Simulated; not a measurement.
Start from `[SiH3][O][In]([O][SiH3])[O][SiH3]` and change one element to get `[SiH3]OB(O[SiH3])O[SiH3]`.

PBE0-D4/def2-TZVP geometries, multiplicity 1. Each molecule was computed in one conformer, which needn't be the lowest.

Elements past krypton have def2 core potentials.

| property | `[SiH3][O][In]([O][SiH3])[O][SiH3]` |
| --- | --- |
| LUMO energy (PBE0/def2-TZVPP) / eV | -2.54 |
| HOMO energy (PBE/def2-TZVPP) / eV | -7.18 |
| HOMO–LUMO gap (PBE/def2-TZVPP) / eV | 3.70 |
| LUMO energy (ωB97M-V/def2-TZVPP) / eV | -0.67 |
| HOMO energy (B3LYP/def2-TZVPP) / eV | -8.37 |
| zero-point energy (PBE0-D4/def2-TZVP) / kJ/mol | 228.7 |

Problem. Give the same properties after the change, and the shifts. (Estimate.)

Solution. Computed: 
| property | `[SiH3]OB(O[SiH3])O[SiH3]` | shift |
| --- | --- | --- |
| LUMO energy (PBE0/def2-TZVPP) / eV | -0.23 | 2.31 |
| HOMO energy (PBE/def2-TZVPP) / eV | -7.58 | -0.40 |
| HOMO–LUMO gap (PBE/def2-TZVPP) / eV | 6.50 | 2.80 |
| LUMO energy (ωB97M-V/def2-TZVPP) / eV | 1.36 | 2.03 |
| HOMO energy (B3LYP/def2-TZVPP) / eV | -8.81 | -0.44 |
| zero-point energy (PBE0-D4/def2-TZVP) / kJ/mol | 250.3 | 21.6 |

With PBE0 the HOMO falls by 0.45 eV and the LUMO rises by 2.31 eV, so the gap widens by about 2.76 eV. PBE moves the HOMO by -0.40 eV and ωB97M-V by -0.49 eV.

B3LYP here is the variant with VWN-RPA as its local correlation; programs differ in this.

Wall-clock times of runs on species here (16 atoms): PBE0-D4/def2-TZVPP single point (2 runs), 3.9 to 8 s each; B97M-V/def2-TZVPP single point (2 runs), 5.5 to 9 s each; PBE0-D4/def2-TZVP relaxation (2 runs), 18 to 88 s each; PBE0-D4/def2-TZVP vibrational analysis (2 runs), 2.1 to 3.5 min each. They ran on one NVIDIA H100 GPU, with 2 threads of AMD EPYC 7R13. The hosts and some GPUs were shared, and the program was a development build.
